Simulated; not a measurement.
The gradient vanishes at this geometry of H6O2Si2 (drawn as O[SiH](O)[SiH3]).

```xyz
10

O     -0.5740    -0.2741    -1.8815
Si     0.1273     0.6091    -0.6782
O      1.7387     0.6749    -0.9741
Si    -0.3582    -0.3756     1.4075
H     -1.4173    -0.6930    -1.7067
H     -0.3073     2.0277    -0.7228
H      2.2078    -0.1570    -1.0560
H      0.3311    -1.6912     1.5363
H     -1.8241    -0.6168     1.5431
H      0.0759     0.4961     2.5324
```
Charge 0, spin multiplicity 1.

Task: Minimum or saddle, according to PBE0/def2-TZVP, restricted as run?

Result: Minimum. Modes (cm⁻¹): 87, 127, 143, 188, 246, 337, 418, 493, 514, 766, 794, 820 (the lowest ones). Another start of this set ends 0.059 eV lower at this level (same bonds; that end against this one: another conformation, H–O–Si–Si torsions 52/172° against 34/64°; C1).
